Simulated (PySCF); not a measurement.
## Correlation energy of Pu⁸¹⁺ (plutonium, charge +81)

[Ne] 3s2 3p1, 2P determinant. All numbers are calculated (PySCF 2.14, the spin-free X2C one-electron Hamiltonian (Gaussian nucleus), in an even-tempered Gaussian basis (16 s from 29 bohr⁻², ratio 2.5; 13 p from 37 bohr⁻², ratio 2.5; 4 d from 140 bohr⁻², ratio 2.7; 4 f from 210 bohr⁻², ratio 2.7)). Frozen: 1s2; 11 electrons correlated; the 18 highest virtual orbitals of each spin left out.

| level | correlation energy (mhartree) |
| --- | --- |
| CCSD | -540.30 |
| (T) | -0.18 |
| CCSD(T) | -540.48 |

Diagnostics: T1 = 0.00012, D1 = 0.0005, largest double amplitude 0.017.

Is a single reference adequate?

Yes, within this model without spin-orbit coupling: T1 lies below 0.03 and no double amplitude reaches 0.07.

At this charge the one-electron X2C treatment keeps the bare 1/r₁₂, with no two-electron picture change or Breit term. The effect here is smaller than on the frozen 1s shell; and a scalar Hamiltonian misses the large spin-orbit splitting of the p shells.
